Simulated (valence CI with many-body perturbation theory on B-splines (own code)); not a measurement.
Values are calculated unless marked as measured or tabulated.
## Energy levels of Lr XXXIII

Level of theory: valence CI with perturbative core correlation (CI+MBPT): three valence electrons over a frozen Dirac-Fock core [Xe] 4f14, radial functions for each j: 7 s, 7 p, 8 d, 6 f, 4 g, 1 h, with the one-electron correlation potential Σ1, the two-electron term Σ2, the three-electron term Σ3, Breit, model QED; selected CI, second order for the rest, scaled by the run's own slope (own B-spline code, finite nucleus).

The last digits are not significant, and no measured levels were compared; by estimate large intervals hold to a few tenths of a per cent, small ones and those within an open d or f shell to about a per cent. The list stops below the first excitations out of the core.

Levels 1 to 19 of 19, with energies above the lowest level, (5d3/2^3) J=3/2. "Leading %" is the weight of the configuration and term that name the level; weights of strongly mixed levels are sums over their largest components and can fall short. In the jj column 3d3/2^4 stands for four electrons in 3d with j = 3/2.

| No. | Configuration | Term | J | E (cm⁻¹) | Leading % | g | Leading jj | Second component |
| --- | --- | --- | --- | --- | --- | --- | --- | --- |
| 1 | 5d³ | ⁴F | 3/2 | 0 | 43 | 0.738 | 5d3/2^3 (99 %) | 40 % 5d³ ²D |
| 2 | 5d³ | ⁴F | 5/2 | 170840 | 81 | 1.061 | 5d3/2^2 5d5/2 (99 %) | 17 % 5d³ ²D |
| 3 | 5d³ | ⁴P | 3/2 | 182950 | 38 | 1.173 | 5d3/2^2 5d5/2 (99 %) | 33 % 5d³ ⁴F |
| 4 | 5d³ | ²G | 7/2 | 194830 | 50 | 1.041 | 5d3/2^2 5d5/2 (98 %) | 29 % 5d³ ⁴F |
| 5 | 5d³ | ²H | 9/2 | 195170 | 48 | 1.035 | 5d3/2^2 5d5/2 (100 %) | 41 % 5d³ ²G |
| 6 | 5d³ | ⁴P | 1/2 | 195210 | 57 | 1.808 | 5d3/2^2 5d5/2 (100 %) | 43 % 5d³ ²P |
| 7 | 5d³ | ²D | 5/2 | 246380 | 47 | 1.231 | 5d3/2^2 5d5/2 (97 %) | 29 % 5d³ ⁴P |
| 8 | 5d³ | ⁴F | 7/2 | 361980 | 69 | 1.133 | 5d3/2 5d5/2^2 (99 %) | 28 % 5d³ ²G |
| 9 | 5d³ | ⁴F | 9/2 | 373770 | 49 | 1.137 | 5d3/2 5d5/2^2 (99 %) | 40 % 5d³ ²H |
| 10 | 5d³ | ⁴P | 3/2 | 382340 | 40 | 1.113 | 5d3/2 5d5/2^2 (100 %) | 37 % 5d³ ²D |
| 11 | 5d³ | ²P | 1/2 | 388880 | 57 | 1.522 | 5d3/2 5d5/2^2 (100 %) | 43 % 5d³ ⁴P |
| 12 | 5d³ | ⁴P | 5/2 | 390480 | 45 | 1.319 | 5d3/2 5d5/2^2 (98 %) | 32 % 5d³ ²D |
| 13 | 5d³ | ²H | 11/2 | 395200 | 100 | 1.088 | 5d3/2 5d5/2^2 (100 %) |  |
| 14 | 5d³ | ²D | 5/2 | 411840 | 45 | 1.087 | 5d3/2 5d5/2^2 (99 %) | 42 % 5d³ ²F |
| 15 | 5d³ | ²F | 7/2 | 412750 | 77 | 1.087 | 5d3/2 5d5/2^2 (99 %) | 22 % 5d³ ²G |
| 16 | 5d³ | ²D | 3/2 | 456400 | 82 | 0.870 | 5d3/2 5d5/2^2 (98 %) | 14 % 5d³ ²P |
| 17 | 5d³ | ²G | 9/2 | 564460 | 49 | 1.172 | 5d5/2^3 (99 %) | 39 % 5d³ ⁴F |
| 18 | 5d³ | ²P | 3/2 | 591990 | 43 | 1.157 | 5d5/2^3 (98 %) | 40 % 5d³ ²D |
| 19 | 5d³ | ²D | 5/2 | 615050 | 59 | 1.175 | 5d5/2^3 (98 %) | 21 % 5d³ ²F |

The ionisation energy to 5d² ³F2 of the next ion comes out as 1022.6 eV (NIST: 1020 ± 4 eV (theoretical)). All 19 levels together are meant to be complete up to 866940 cm⁻¹.

Cost: the calculation behind this needed 49 s of wall time on one thread of Intel Xeon at 2.3 GHz. The host was shared with other jobs.
